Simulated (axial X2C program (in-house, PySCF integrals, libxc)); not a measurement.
# LrB: from Re and ωe to a spectrum

A bond curve at the BLYP level, with spin–orbit coupling, was computed with an in-house all-electron X2C program for linear molecules (integrals from PySCF) (basis Lr dyall-cv3z [15s16p12d8f4g], B dyall-v3z [7s6p2d1f] (cores contracted in-house)) for the state Ω = 1 (⟨Sz⟩ = 0.96, ⟨Lz⟩ = 0.04 at BLYP). Its fit gives Re = 2.3761 Å, ωe = 439.1 cm⁻¹, ωexe = 2.83 cm⁻¹ and αe = 2.232e-03 cm⁻¹; the masses are 262.1097 and 11.0093 u. Two-component means X2C with spin–orbit coupling and atomic mean-field Coulomb and Gaunt terms.

Q: Find the reduced mass, Be and the force constant.

A: From the BLYP values: μ = 10.5655 u. Be = 16.8576/(μ Re²) = 0.2826 cm⁻¹. k = 5.8918×10⁻⁷ μ ωe² = 1.2 mdyn/Å.

Q: The dipole moment p changes by 2.36 D/Å at Re. What harmonic infrared intensity follows?

A: I = 42.256 × (dp/dR)²/μ = 22 km/mol.

Q: Estimate the centrifugal constant by the Kratzer relation.

A: D = 4Be³/ωe² = 4.68e-07 cm⁻¹.

Q: A Morse curve ties αe to the other constants (Pekeris). How well does that hold?

A: αe(Morse) = 6Be²/ωe × (√(ωexe/Be) − 1) = 2.362e-03 cm⁻¹; the BLYP curve gives 2.232e-03 cm⁻¹, a ratio of 1.06.

Q: Where do the fundamental and the first overtone lie?

A: ν(1←0) = ωe − 2ωexe = 433.4 cm⁻¹; ν(2←0) = 2ωe − 6ωexe = 861.2 cm⁻¹.

One determinant describes the state; a PBE0 search over occupations chose it and may have missed a lower one. Density functionals use the spin component along the axis (collinear). Other states lie close and PBE0, whose exact exchange favours high spin, may order them wrongly; the determinant shown need not be the ground state. The nearest other 2c determinant of the search, Ω = 2, lies 0.43 eV up at the distance of the search. With several unpaired electrons one determinant need not be a pure state. Open-shell Ω = 0 determinants with evenly filled partner blocks cannot be reached by this program, so the Ω shown need not be the lowest component. This is the Ω = 1 component of a π² triplet; the 0⁺ component is not one determinant and can lie lowest.

Cost: the calculation behind this (2 atoms in its input) needed 8.4 s (wall time) on 2 threads of Intel Xeon Platinum 8375C (Ice Lake). The host was shared with other jobs, which can slow a run.
